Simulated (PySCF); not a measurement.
Predicted microwave data (PySCF, PBE0-D3(BJ)/def2-SVP geometry optimisation, gas phase) for one isomer of C6H3N:

- Rotational constants: A = 15404, B = 947.1, C = 897.9 MHz
- Dipole components: |μa| = 5.50 D, |μb| = 0.62 D, |μc| = 0.00 D
- Inertial defect: -3.55 u·Å²
- κ: -0.99

Question: Which structure is it? (One computed conformer of each.)
A. `C=C=CC#CC#N`
B. `C#CCC#CC#N`
C. `CC#CC#CC#N`

Answer: A. It is C=C=CC#CC#N, a near-prolate asymmetric top, point group Cs. The candidates at the same level (rigid rotor, commonest isotopes):

| SMILES | A (MHz) | B (MHz) | C (MHz) | μa (D) | μb (D) | μc (D) | Δ (u·Å²) | point group | rotor |
| --- | --- | --- | --- | --- | --- | --- | --- | --- | --- |
| C=C=CC#CC#N | 15404 | 947.1 | 897.9 | 5.50 | 0.62 | 0.00 | -3.55 | Cs | near-prolate asymmetric top |
| CC#CC#CC#N | 157736 | 774.6 | 774.6 | 6.34 | 0.00 | 0.00 | -3.20 | C3v | prolate symmetric top |
| C#CCC#CC#N | 11664 | 1011 | 935.7 | 4.43 | 1.54 | 0.00 | -3.13 | Cs | near-prolate asymmetric top |

`C#CCC#CC#N` has A 24 % too low; `CC#CC#CC#N` has A 924 % too high. In the right answer the mirror of this Cs structure is the ab plane, so μc vanishes by symmetry. No structure here is proved a minimum.

Time and hardware: 3 timed runs behind this (PBE0-D3(BJ)/def2-SVP geometry optimisation; inputs of 10 atoms) took 8.6 to 30 s of wall time each, on one thread of Arm Neoverse V2 (where recorded). Some hosts were shared with other jobs, which can slow a run.
